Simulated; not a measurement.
Reactions of ClFH4OSi2 (`F[SiH2]O[SiH2]Cl`).

Calculated with an electronic-structure code (gas phase, PBE0-D4/def2-TZVP geometries, no zero-point term in ΔE). CBS: MP2 limit from def2 TZ/QZ plus the TZ coupled-cluster correction, frozen cores. This one scheme is used for every species, atoms too. DFT in def2-TZVPP. B3LYP here is the variant with VWN-RPA as its local correlation; programs differ in this. Open shells (•) are unrestricted, without spin–orbit coupling. Spin–orbit coupling would lower the free atoms: a little for Cl. Each species was taken in one conformer, which may not be the lowest.

```tsv
reaction	PBE-D4 (kJ/mol)	CCSD/CBS(def2) (kJ/mol)	B3LYP-D4 (kJ/mol)	ωB97M-V (kJ/mol)	CCSD(T)/CBS(def2) (kJ/mol)
`F[SiH2]O[SiH2]Cl` → `O[SiH2][SiH](F)Cl`	117	153	144	149	149
`F[SiH2]O[SiH2]Cl` + `O[SiH](O)F` → `O[SiH](F)O[SiH2]Cl` + `O[SiH2]F`	-4	-2	-4	-4	-3
`F[SiH2]O[SiH2]Cl` + `BNC` → `BN(C)[SiH2]Cl` + `O[SiH2]F`	65	72	74	69	69
`F[SiH2]O[SiH2]Cl` + `[CH3][Al]([OH])[SH]` → `C[SiH2]O[SiH2]Cl` + `[OH][Al]([F])[SH]`	-31	-30	-30	-28	-30
`F[SiH2]O[SiH2]Cl` + `CNC(C)C` → `CC(C)N(C)[SiH2]Cl` + `O[SiH2]F`	42	56	51	50	51
`F[SiH2]O[SiH2]Cl` + H₂O → `O[SiH2]O[SiH2]Cl` + H–F	38	42	41	40	41
`F[SiH2]O[SiH2]Cl` → Cl• + `F[SiH2]O[SiH2]`•	480	485	470	498	495
```

Largest T1 diagnostic: 0.013, for `F[SiH2]O[SiH2]`•.

Wall-clock times of runs on species here: PBE0-D4/def2-TZVP vibrational analysis (14 runs), 0.8 s to 5.6 min each. They ran on 2 to 4 threads of various AMD EPYC, Arm Neoverse and Intel Xeon processors (where recorded). Some shared hosts; development build.
